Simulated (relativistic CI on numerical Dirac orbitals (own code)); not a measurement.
Line list: Electric-dipole lines, Fl⁴⁹⁺

Computed by Dirac-Coulomb-Breit CI, separate exchange-only KLI orbitals for each configuration, model QED (radiative potential, 1s self-energy scaled to tabulated hydrogen-like ionisation energies up to Z = 110 and extrapolated), unscaled Slater integrals (own radial code, finite nucleus).

Configuration list (outside the closed core [Kr] 4d10): 4f14 5s2 5p3, 4f14 5s2 5p2 5d, 4f14 5s 5p4, 4f14 5s2 5p 5d2, 4f14 5p5, 4f14 5s2 5p2 5f, 4f14 5s 5p3 5d, 4f14 5s2 5p2 5g, 4f14 5s2 5p 5f2, 4f14 5s 5p3 5f, 4f14 5p3 5d2, 4f12 5s2 5p5, 4f14 5s2 5p 5d 5f, 4f14 5s 5p3 5g, 4f14 5s2 5p2 6s, 4f13 5s2 5p4. Levels of other configurations are missing.

| λ vac (Å) | Lower | Upper | A (s⁻¹) | E lower (eV) | E upper (eV) |
| --- | --- | --- | --- | --- | --- |
| 25.001 | 4f14 5s2 5p2 5d 2D_3/2 [2] | 4f14 5s2 5p 5d2 2D°_3/2 [46] | 1.86e+13 | 177.037 | 672.957 |
| 25.054 | 4f14 5s2 5p2 5f 2F°_7/2 [11] | 4f14 5s2 5p 5d 5f 2D_5/2 [173] | 1.29e+13 | 465.264 | 960.135 |
| 25.114 | 4f14 5s2 5p2 5d 2D_5/2 [3] | 4f14 5s2 5p 5d2 2P°_3/2 [58] | 1.25e+13 | 233.983 | 727.665 |
| 25.168 | 4f14 5s2 5p3 2P°_3/2 [1] | 4f14 5s2 5p2 5d 2D_3/2 [17] | 1.36e+13 | 0.000 | 492.633 |
| 25.222 | 4f14 5s2 5p3 2P°_3/2 [1] | 4f14 5s2 5p2 5d 2D_5/2 [16] | 1.06e+13 | 0.000 | 491.570 |
| 25.278 | 4f14 5s2 5p2 5f 2F°_7/2 [11] | 4f14 5s2 5p 5d 5f 2G_9/2 [169] | 1.15e+13 | 465.264 | 955.751 |
| 25.301 | 4f14 5s2 5p2 5f 2F°_7/2 [11] | 4f14 5s2 5p 5d 5f 2F_7/2 [168] | 1.25e+13 | 465.264 | 955.307 |
| 25.302 | 4f14 5s2 5p2 5d 2D_5/2 [3] | 4f14 5s2 5p 5d2 2F°_7/2 [56] | 1.16e+13 | 233.983 | 724.002 |
| 25.312 | 4f14 5s2 5p2 5d 2D_5/2 [3] | 4f14 5s2 5p 5d2 4D°_5/2 [55] | 1.24e+13 | 233.983 | 723.815 |
| 25.359 | 4f14 5s2 5p3 2D°_5/2 [5] | 4f14 5s2 5p2 5d 2F_7/2 [90] | 7.67e+12 | 302.046 | 790.965 |
| 25.397 | 4f14 5s2 5p2 5f 2F°_5/2 [10] | 4f14 5s2 5p 5d 5f 4H_7/2 [151] | 1.07e+13 | 448.714 | 936.900 |
| 25.399 | 4f14 5s 5p4 4P_5/2 [7] | 4f14 5s 5p3 5d 4D°_7/2 [133] | 6.88e+12 | 416.602 | 904.749 |
| 25.443 | 4f14 5s 5p4 4P_5/2 [7] | 4f14 5s 5p3 5d 4P°_5/2 [132] | 8.85e+12 | 416.602 | 903.911 |
| 28.655 | 4f14 5s2 5p3 2P°_3/2 [1] | 4f14 5s 5p4 2P_3/2 [9] | 5.60e+12 | 0.000 | 432.672 |
| 28.714 | 4f14 5s2 5p2 5d 2D_3/2 [2] | 4f14 5s 5p3 5d 2F°_5/2 [34] | 6.12e+12 | 177.037 | 608.824 |
| 29.173 | 4f14 5s2 5p2 5d 2D_5/2 [3] | 4f14 5s 5p3 5d 4D°_7/2 [41] | 3.53e+12 | 233.983 | 658.983 |
| 50.748 | 4f14 5s2 5p3 4S°_3/2 [4] | 4f14 5s2 5p2 5d 4P_5/2 [23] | 2.00e+12 | 297.545 | 541.861 |
| 51.515 | 4f14 5s2 5p3 2D°_5/2 [5] | 4f14 5s2 5p2 5d 2F_7/2 [24] | 1.90e+12 | 302.046 | 542.723 |
| 52.140 | 4f14 5s2 5p2 5d 2F_7/2 [24] | 4f14 5s2 5p2 5f 2G°_9/2 [80] | 2.76e+12 | 542.723 | 780.513 |
| 53.608 | 4f14 5s2 5p2 5d 2D_5/2 [3] | 4f14 5s2 5p2 5f 2F°_7/2 [11] | 1.05e+12 | 233.983 | 465.264 |

Terms are leading LS components. Brackets give the number of a level in order of energy, since labels repeat. The list gives strong lines, with weight on those to low levels, without lines whose two gauges differ by over a factor of 2.5, among the lowest 200 of 809 levels, so that lines to higher ones, which can be the strongest, are missing. Levels whose partners in the same complex of configurations lie outside the list can be far off, and so can their lines. Rates are taken at the computed energies, electric ones in the length gauge.

At this charge energies of transitions that change n are usually good to better than 1 %, and those within a shell (Δn = 0) to a few per cent.

(1) From the table, what is the radiative lifetime of 4f14 5s2 5p 5d2 2D°_3/2?

Results:

(1) The listed rates from this level add up to about 1.86e+13 s⁻¹, 99 % of its decay; with all channels τ = 5.35e-14 s.

LS names give the leading component of a level, which can be under half, so a name can repeat, a term be missing and a line seem to break the LS rules.

Run time: the calculation behind this took 0.92 s on one thread (processor not recorded).
